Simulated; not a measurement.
Consider the formal exchange of groups at the Si–C bond: `S=C[SiH2]S` + `CN(C)C` → `CN(C)[SiH2]S` + `CC=S`.

Computed with an electronic-structure code on PBE0-D4/def2-TZVP structures; ΔE is electronic, products minus reactants. CCSD(T)/CBS adds triple-zeta CCSD(T) − MP2 to the extrapolated MP2 energy (def2 sets, frozen cores). Functionals use def2-TZVPP. B3LYP here is the variant with VWN-RPA as its local correlation; programs differ in this. One conformer a species, not always the lowest.

```tsv
level	ΔE (kJ/mol)	difference from CCSD(T)/CBS
PBE-D4	-97.0	1.4
PBE0-D4	-100.6	-2.2
B3LYP-D4	-102.0	-3.6
ωB97X-V	-100.3	-1.9
ωB97M-V	-101.5	-3.1
B2PLYP	-100.6	-2.2
PBE	-95.7	2.7
PBE0	-99.2	-0.8
MP2/def2-TZVPP	-100.9	-2.5
SCS-MP2/def2-TZVPP	-98.7	-0.3
CCSD/def2-TZVPP	-98.3	0.1
CCSD(T)/def2-TZVPP	-97.2	1.2
MP2/def2-QZVPP	-101.9	-3.5
HF/CBS(def2)	-105.4	-7.0
MP2/CBS(def2)	-102.1	-3.7
CCSD/CBS(def2)	-99.5	-1.1
CCSD(T)/CBS	-98.4	0
```

Largest T1 diagnostic among the species: 0.016.

From PBE to PBE0 (25 % exact exchange), in def2-TZVPP and without D4, ΔE moves by −3.5 kJ/mol. In def2-TZVPP, CCSD(T) changes the Hartree–Fock value by +7.3 kJ/mol (the triples alone add +1.1 kJ/mol) and MP2 changes it by +3.6 kJ/mol.

CCSD(T)/CBS has its own doubt, a few kJ/mol and more with outer-core shells, so smaller differences from it don't rank the levels.

Wall times of runs on species here (7 to 14 atoms): PBE-D4/def2-TZVPP single point (4 runs), 1 to 3.2 s each; B97M-V/def2-TZVPP single point (3 runs), 3.5 to 11 s each; MP2/def2-QZVPP single point (4 runs), 7 to 34 s each; PBE0-D4/def2-TZVP vibrational analysis (3 runs), 28 s to 2.4 min each. They ran on 2 to 4 threads of various Arm Neoverse and Intel Xeon processors. The hosts were shared, and the program was a development build.
